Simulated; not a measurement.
Kinetic energies: the exact non-interacting value of the Kohn-Sham orbitals and orbital-free approximations, as 100 (|E| - |E exact|)/|E exact|, negative where the magnitude is too small. Species: Ac+ [Rn] 7s2; Co4+ [Ar] 3d5; B+ [He] 2s2; Xe [Xe]. Calculated with a radial shooting solver on a logarithmic mesh with Libxc functionals: non-relativistic Kohn-Sham, LDA (Slater exchange, Perdew-Wang correlation), spin-polarised, spherical densities, point nucleus. Every spin shell is full or empty, so the densities are truly spherical. Functionals are evaluated on that one density, not self-consistently.

| functional | Ac+ | Co4+ | B+ | Xe |
|---|---|---|---|---|
| exact (hartree) | 23709.4 | 1374.54 | 23.8770 | 7225.10 |
| Thomas-Fermi | -4.45 | -6.48 | -10.39 | -5.19 |
| TF + vW | +29.68 | +45.05 | +81.28 | +35.29 |
| TF + vW/9 | -0.65 | -0.76 | -0.20 | -0.69 |
| TF + vW/5 | +2.38 | +3.82 | +7.94 | +2.91 |
| LC94 | +0.04 | -0.01 | -0.20 | +0.05 |
| APBEK | +0.06 | +0.08 | -0.18 | +0.10 |
| revAPBEK | +0.19 | +0.35 | +0.62 | +0.27 |
| Perdew 92 | -0.65 | -0.75 | -0.18 | -0.68 |
| Thakkar | -0.80 | -0.41 | +0.02 | -0.62 |
| Pearson | -0.79 | -1.29 | -4.41 | -0.91 |
| LKT | +15.28 | +24.79 | +52.67 | +18.58 |
| PG1 | +11.90 | +19.75 | +45.33 | +14.57 |
| DePristo-Kress | -0.19 | -0.09 | -1.63 | -0.12 |
| Ernzerhof | -0.46 | -0.31 | +1.81 | -0.43 |

Cost: 4 timed runs behind this took 0.05 to 0.22 s of wall time each, on one thread (processor not recorded).
